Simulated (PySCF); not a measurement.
Intended: I$_{2}$, charge -1, doublet, at a GFN2-xTB geometry (a state made from the parent by changing its charge; the spin is typed, not shown lowest) (all electrons, no relativity), PySCF with HF/3-21G.

PySCF was given this input:
```python
from pyscf import gto, scf

mol = gto.Mole()
mol.atom = '''
I    -0.00000000   -0.00000000   -3.22721738
I     0.00000000    0.00000000    3.22721738
'''
mol.basis = '3-21g'
mol.charge = -1
mol.spin = 1
mol.verbose = 4
mol.build()

mf = scf.UHF(mol)
mf.kernel()
```

The log (banner, timings and long lists left out):

```
PySCF version 2.14.0

[INPUT] verbose = 4
[INPUT] num. atoms = 2
[INPUT] num. electrons = 107
[INPUT] charge = -1
[INPUT] spin (= nelec alpha-beta = 2S) = 1
[INPUT] symmetry False subgroup None
[INPUT] Mole.unit = angstrom
[INPUT] Symbol           X                Y                Z      unit          X                Y                Z       unit  Magmom
[INPUT]  1 I      0.000000000000   0.000000000000  -3.227217380000 AA    0.000000000000   0.000000000000  -6.098556992636 Bohr   0.0
[INPUT]  2 I      0.000000000000   0.000000000000   3.227217380000 AA    0.000000000000   0.000000000000   6.098556992636 Bohr   0.0

nuclear repulsion = 230.300381171454
number of shells = 26
number of NR pGTOs = 162
number of NR cGTOs = 62
basis = 3-21g
ecp = {}

******** <class 'pyscf.scf.uhf.UHF'> ********
method = UHF
initial guess = minao
damping factor = 0
level_shift factor = 0
DIIS = <class 'pyscf.scf.diis.CDIIS'>
diis_start_cycle = 1
diis_space = 8
diis_damp = 0
SCF conv_tol = 1e-09
SCF conv_tol_grad = None
SCF max_cycles = 50
direct_scf = True
direct_scf_tol = 1e-13
number electrons alpha = 54  beta = 53
Set gradient conv threshold to 3.16228e-05
init E= -13738.7201324537

cycle= 1 E= -13774.6500621102  delta_E= -35.9  |g|= 0.198  |ddm|= 1.12
cycle= 2 E= -13774.6753008099  delta_E= -0.0252  |g|= 0.0263  |ddm|= 0.575
cycle= 3 E= -13774.6757832344  delta_E= -0.000482  |g|= 0.00425  |ddm|= 0.0669
cycle= 4 E= -13774.6758121565  delta_E= -2.89e-05  |g|= 0.000998  |ddm|= 0.018
cycle= 5 E= -13774.6758139286  delta_E= -1.77e-06  |g|= 0.000229  |ddm|= 0.00489
cycle= 6 E= -13774.675814024  delta_E= -9.54e-08  |g|= 3.51e-05  |ddm|= 0.00127
cycle= 7 E= -13774.6758140262  delta_E= -2.25e-09  |g|= 4.97e-06  |ddm|= 0.000184
cycle= 8 E= -13774.6758140262  delta_E= -1.82e-11  |g|= 8.08e-07  |ddm|= 2.49e-05
Extra cycle  E= -13774.6758140262  delta_E= -2.91e-11  |g|= 3.13e-07  |ddm|= 2.85e-06
converged SCF energy = -13774.6758140262  <S^2> = 0.75412114  2S+1 = 2.0041169
```

Problem. What went wrong, and how is it mended?

Solution. Coordinates in bohr were typed where the program reads ångström. The run ends without an error, but with the wrong result: -13774.67581 Eh against -13774.71304 Eh for the correct input (23.36 kcal/mol). Sign: nuclear repulsion 230.30 Eh in place of 435.20 Eh. <S^2> gives no warning (0.754 against 0.756). Mend: convert the coordinates to ångström or declare the unit.
```diff
 mol.atom = '''
-I    -0.00000000   -0.00000000   -3.22721738
-I     0.00000000    0.00000000    3.22721738
+    I    -0.00000000   -0.00000000   -1.70776989
+    I     0.00000000    0.00000000    1.70776989
 '''
```
